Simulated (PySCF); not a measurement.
A side-by-side comparison of computed properties.

First species: C5H9NOSi2.
SMILES: `N#C[Si]1(CC=CC1)O[SiH3]`

Second species: C5H9NOSi2.
SMILES with atom numbers: `[CH2:1]=[C:2]1[CH2:3][C@:4]([C:5]#[N:6])([O:7][SiH3:8])[SiH2:9]1` (hydrogens: H10, H11 on C1; H12, H13 on C3; H14, H15, H16 on Si8; H17, H18 on Si9)

Levels: PBE0/pcSseg-1 for HOMO energy, LUMO energy and HOMO–LUMO gap. Geometries: GFN2-xTB. Each structure is a single optimised conformer of the isolated species, non-relativistic unless stated; the electronic structure was computed with PySCF and density fitting.

Dipoles, sizes and rotational constants follow the conformer. The torsions of the flexible species, by atom-mapped SMILES:
- `[CH2:1]=[C:2]1[CH2:3][C@:4]([C:5]#[N:6])([O:7][SiH3:8])[SiH2:9]1`: C3–C4–O7–Si8 -179°

The conformers of `N#C[Si]1(O[SiH3])CC=CC1` aren't listed.

Values for the first species:

```
HOMO energy   : -7.44 eV
LUMO energy   : -0.49 eV
HOMO–LUMO gap : 6.95 eV
```

(1) Estimate the same properties for the second species, and the change in each.

Answers

(1) 
```csv
property,first,second,second less first
HOMO energy,-7.44 eV,-7.74 eV,-0.30 eV
LUMO energy,-0.49 eV,-1.15 eV,-0.66 eV
HOMO–LUMO gap,6.95 eV,6.59 eV,-0.36 eV
```

Run times: of two timed runs behind this (PBE0/pcSseg-1 NMR shielding; inputs of 18 atoms), the shorter took 34 s of wall time and the longer 77 s, on one thread of Arm Neoverse N1 or Arm Neoverse V2. The hosts were shared with other jobs.
